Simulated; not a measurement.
Ideal-gas functions of CH2OSSi, SMILES `O=C1[SiH2]S1` at 800 K and 1 bar, from a frequency run at PBE0-D4/def2-TZVP.

Molar mass 90.18 g/mol, point group Cs (symmetry number 1), electronic degeneracy 1, moments of inertia 75.344, 107.244, 176.447 u Å². Harmonic wavenumbers (cm⁻¹, unscaled): 308, 361, 403, 573, 589, 595, 652, 743, 950, 1892, 2240, 2262.

Use S(trans) = R[1.5 ln M + 2.5 ln T − 1.1517]; rotational temperatures θ = 24.2544 K / I; S(rot) = R[ln(√π/σ · √(T³/θAθBθC)) + 1.5]; for each mode x = 1.438777 ν̃/T, S = R[x/(eˣ − 1) − ln(1 − e⁻ˣ)] and H = RT x/(eˣ − 1); 1 cm⁻¹ = 0.0119627 kJ/mol; R = 8.31446 J/(mol·K).

By hand: the entropy, in J/(mol·K).

Translation 185.5. Rotation: θ = 0.3219, 0.2262, 0.1375 K, giving 119.7. Vibration, mode by mode: 13.33, 12.05, 11.17, 8.42, 8.21, 8.14, 7.45, 6.50, 4.80, 1.26, 0.76, 0.73, in all 82.8. Electronic 0.0. Sum 388.0 J/(mol·K).

By hand: H − E and G − E in kJ/mol, counted from the electronic energy.

Zero-point energy ½ × 11568 × 0.0119627 = 69.2; thermal vibration 36.4; translation, rotation and pV give 4 RT = 26.6. H − E = 132.2 kJ/mol, and G − E = 132.2 − 800 × 388.0/1000 = -178.2 kJ/mol.

Vibration gives 21 % of the entropy.

Wall-clock times of runs on this molecule (6 atoms): PBE0-D4/def2-TZVP relaxation, 19 s; PBE0-D4/def2-TZVP vibrational analysis, 56 s. They ran on 2 threads of Arm Neoverse V2. The hosts were shared, and the program was a development build.
